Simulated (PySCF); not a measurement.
The same groups moved round the core (azulene hydroxy+boryl). All species are isolated molecules in the gas phase. One relaxed conformer stands for each flexible species; it need not be the lowest. Strings in code marks are SMILES.

Level of theory: PySCF 2.14.0 with ωB97X-D3(BJ)/def2-TZVP // PBE0-D3(BJ)/def2-SVP. All candidates: neutral, multiplicity 1. Delta-SCF ions had no search for a lower state. 

* **vertical electron affinity (Delta-SCF)**: 1.06 eV
* **vertical ionisation energy (Delta-SCF)**: 7.38 eV
* **HOMO–LUMO gap**: 7.10 eV

**Question.** Which member has these values?
(A) `Bc1cc(O)ccc2cccc1-2`
(B) `Bc1cc2cccc(O)cc-2c1`
(C) `Bc1cc2ccc(O)ccc-2c1`
(D) `Bc1c(O)cccc2cccc1-2`

**Answer.** C, `Bc1cc2ccc(O)ccc-2c1`. The others give `Bc1cc(O)ccc2cccc1-2`: 1.27 eV, 7.32 eV, 6.77 eV; `Bc1cc2cccc(O)cc-2c1`: 1.41 eV, 7.12 eV, 6.42 eV; `Bc1c(O)cccc2cccc1-2`: 0.66 eV, 7.01 eV, 7.05 eV
